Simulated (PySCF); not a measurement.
Species: CH₉FGe₂Si.
Atom-mapped SMILES: `[CH3:1][SiH2:2][GeH2:3][GeH2:4][F:5]` (hydrogens: H6, H7, H8 on C1; H9, H10 on Si2; H11, H12 on Ge3; H13, H14 on Ge4)

Geometry (PBE0-D3(BJ)/def2-SVP, Å), atoms numbered from 1 in this order:
```xyz
14
CH9FGe2Si angstrom
C     -2.0046    0.6674    0.1611
Si    -1.0669   -0.7296    0.9940
Ge     0.8587   -1.2765   -0.3025
Ge     2.1295    0.7778   -0.5422
F      0.9918    2.0611   -0.1257
H     -2.3501    0.3641   -0.8389
H     -2.8818    0.9639    0.7559
H     -1.3333    1.5324    0.0512
H     -1.9094   -1.9573    1.1523
H     -0.5788   -0.3257    2.3491
H      0.4897   -1.7945   -1.7078
H      1.7587   -2.3324    0.3701
H      2.6108    1.1210   -1.9652
H      3.2850    0.9278    0.4667
```

Computed with PySCF at PBE0/def2-SVPD, non-relativistic, on one gas-phase PBE0-D3(BJ)/def2-SVP geometry that isn't relaxed in the solvent. The solvent is an IEF-PCM continuum (van der Waals radii × 1.2), and excitations are vertical TDDFT with non-equilibrium linear response and a frozen core. Only the electrostatic response of the medium enters. Spin–orbit coupling is left out although an atom past zinc is present.

Gas-phase singlets (H = HOMO, L = LUMO):

```
state  E (eV)  λ (nm)      f  leading configurations
   S1   5.922     209  0.090                 H→L 90%
   S2   6.611     188  0.001    H→L+2 65%, H-1→L 28%
   S3   6.663     186  0.019    H-1→L 46%, H→L+2 26%
   S4   6.807     182  0.225    H→L+1 64%, H-1→L 18%
   S5   6.946     178  0.086               H→L+3 90%
```

**Question.** Give the list for chloroform (ε = 4.711), n² = 2.09.

**Answer.** 
```csv
state,E (eV),λ (nm),f,leading configurations,change by rank (eV)
S1,5.880,211,0.146,H→L 93%,-0.042
S2,6.607,188,0.010,"H-1→L 46%, H→L+2 42%",-0.004
S3,6.647,187,0.059,"H→L+2 45%, H→L+1 33%",-0.016
S4,6.750,184,0.364,"H→L+1 56%, H-1→L 28%",-0.057
S5,6.959,178,0.102,H→L+3 94%,+0.013
```

**Question.** How does the list change in tetrahydrofuran (ε = 7.426)?

**Answer.** 
| state | E (eV) | λ (nm) | f | leading configurations | change by rank (eV) |
| --- | --- | --- | --- | --- | --- |
| S1 | 5.881 | 211 | 0.141 | H→L 93% | -0.041 |
| S2 | 6.609 | 188 | 0.010 | H-1→L 49%, H→L+2 39% | -0.002 |
| S3 | 6.649 | 186 | 0.053 | H→L+2 48%, H→L+1 30% | -0.014 |
| S4 | 6.755 | 184 | 0.355 | H→L+1 57%, H-1→L 26% | -0.052 |
| S5 | 6.968 | 178 | 0.099 | H→L+3 93% | +0.022 |

**Question.** The ground-state energy changes by -0.089 eV from gas to tetrahydrofuran. By how much does the total energy of gas-phase S1 change?

**Answer.** E(S1) = E(S0) + excitation energy, so it changes by -0.089 − 0.041 = -0.130 eV: it is lowered more than the ground state, which is what a red shift means. This is the vertical state, with the slow part of the continuum still set for S0.

**Question.** How do the frontier levels move from gas to tetrahydrofuran?

**Answer.** 
```tsv
orbital	gas (eV)	solvent (eV)	change (eV)
LUMO+2	0.06	0.23	+0.17
LUMO+1	-0.10	0.06	+0.16
LUMO	-0.78	-0.64	+0.14
HOMO	-7.80	-7.65	+0.15
HOMO-1	-8.58	-8.44	+0.14
HOMO-2	-9.19	-9.04	+0.15
HOMO-3	-9.46	-9.34	+0.12
```

The HOMO–LUMO gap goes from 7.02 to 7.01 eV.

The run took 42 s on one thread of an x86-64 server, no GPU, on a shared host. This is the whole response run at PBE0/def2-SVPD in tetrahydrofuran, SCF included.
